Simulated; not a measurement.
The numbers below are computed, except where a source is named.
Isoelectronic series with 61 electrons, all held in the configuration [Kr] 4d10 4f14 5s1, which need not be the ground one along the series. Code: a radial shooting solver on a logarithmic mesh with Libxc functionals. Model: scalar-relativistic Kohn-Sham, BLYP, spin-unpolarised, spherical densities, finite nucleus; Fermi nuclear charge, rms radius of each element as measured or else 0.836 A^(1/3) + 0.57 fm. Total energies (hartree) and mean radii <r> (bohr):

ion    E (hartree)      5s      4f      4d      4p
No41+  -35658.8374  0.4990  0.2818  0.2976  0.2909
Lr42+  -36552.3856  0.4898  0.2772  0.2931  0.2866
Rf43+  -37462.2013  0.4809  0.2727  0.2888  0.2825
Db44+  -38388.1514  0.4722  0.2684  0.2846  0.2784
Sg45+  -39330.5804  0.4637  0.2642  0.2806  0.2744
Bh46+  -40289.8505  0.4554  0.2601  0.2766  0.2706
Hs47+  -41266.6111  0.4474  0.2561  0.2727  0.2668
Mt48+  -42259.7317  0.4395  0.2523  0.2690  0.2631
Ds49+  -43271.1878  0.4319  0.2486  0.2653  0.2595
Rg50+  -44301.8713  0.4244  0.2450  0.2618  0.2560
Cn51+  -45350.9609  0.4172  0.2416  0.2583  0.2526
Fl53+  -47507.9718  0.4031  0.2349  0.2516  0.2460
Mc54+  -48617.4844  0.3962  0.2317  0.2484  0.2427
Lv55+  -49747.2914  0.3896  0.2286  0.2452  0.2396
Ts56+  -50899.2830  0.3831  0.2256  0.2421  0.2365
Og57+  -52073.5995  0.3766  0.2226  0.2391  0.2335

Cost: 16 timed runs behind this needed 0.13 to 0.14 s of wall time each (median 0.13 s), on one thread (processor not recorded).
